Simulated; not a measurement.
All-electron atom: Zr2+ in [Ar] 3d10 4s2 4p5.5 4d2 5d0.5 (fractional occupations, a model configuration). All-electron calculation, scalar-relativistic Kohn-Sham, LDA (Slater exchange, Perdew-Wang correlation), spin-unpolarised, spherical densities, finite nucleus; Fermi nuclear charge, rms radius 4.2694 fm. Program: a radial shooting solver on a logarithmic mesh with Libxc functionals.

X-ray form factor f0, the Fourier transform of the density (f0(0) = 38):

| sin(theta)/lambda (1/angstrom) | f0 (electrons) |
|---|---|
| 0.05 | 37.259 |
| 0.1 | 35.617 |
| 0.15 | 33.627 |
| 0.2 | 31.426 |
| 0.25 | 29.196 |
| 0.3 | 27.105 |
| 0.4 | 23.588 |
| 0.5 | 20.879 |
| 0.6 | 18.680 |
| 0.8 | 14.979 |
| 1 | 11.877 |
| 1.25 | 9.019 |
| 1.5 | 7.252 |
| 2 | 5.552 |

The calculation behind this took 0.14 s of wall time on one thread (processor not recorded).
